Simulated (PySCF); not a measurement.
## Basis and Hamiltonian dependence of the excitation energy of At

At [Xe] 4f14 5d10 6s2 6p5 (2P) → At [Xe] 4f14 5d10 6s1 6p6 (2S). Calculated with PySCF 2.14 from differences of total energies of unrestricted determinants, without spin-orbit coupling. Values in eV.

```csv
basis,Hamiltonian,functions,UHF,PBE,PBE0,MP2 (valence),CCSD(T) (valence),CCSD(T) (valence and next inner shell)
aug-cc-pwCVDZ-PP with ECP60MDF,ECP,48,14.667,12.648,13.192,12.989,n/a,5.648
aug-cc-pVTZ-PP with ECP60MDF,ECP,55,14.723,12.679,13.224,13.042,4.912,n/a
"aug-cc-pVTZ-PP with one added diffuse shell each of d, f type with ECP60MDF",ECP,67,14.723,12.680,13.224,13.043,8.346,n/a
x2c-TZVPPall,spin-free X2C,83,14.698,12.622,13.167,13.085,10.407,10.636
aug-cc-pVTZ-DK3,spin-free X2C,84,14.691,12.624,13.165,13.045,4.964,n/a
def2-QZVPPD with the def2 core potential (60 electrons),ECP,91,14.733,12.692,13.237,13.039,3.173,n/a
aug-cc-pVQZ-PP with ECP60MDF,ECP,92,14.731,12.690,13.235,13.029,3.544,n/a
ANO-RCC-VTZP,spin-free X2C,93,14.708,12.641,13.183,13.085,10.867,11.180
aug-cc-pwCVTZ-PP with ECP60MDF,ECP,96,14.737,12.696,13.242,13.084,4.644,n/a
"x2c-TZVPPall with one added diffuse shell each of s, p, d, f type",spin-free X2C,99,14.701,12.635,13.177,13.072,1.424,5.144
"aug-cc-pVQZ-PP with one added diffuse shell each of s, p, d, f, g type with ECP60MDF",ECP,117,14.731,12.690,13.235,13.030,n/a,n/a
aug-cc-pwCVTZ-DK3,spin-free X2C,125,14.706,12.645,13.186,13.083,4.747,n/a
"aug-cc-pwCVTZ-DK3 with one added diffuse shell each of s, d, f type",spin-free X2C,138,14.707,12.645,13.186,13.083,n/a,n/a
x2c-QZVPPall,spin-free X2C,142,14.706,12.651,13.191,13.062,n/a,n/a
```

Frozen in the all-electron rows: valence: [Xe] 4f14 5d10; valence and next inner shell: [Kr] 4d10 4f14; with a core potential, the same shells as far as they lie outside it.

The upper state lies above the first ionisation limit, where it may autoionise and the basis confines it.
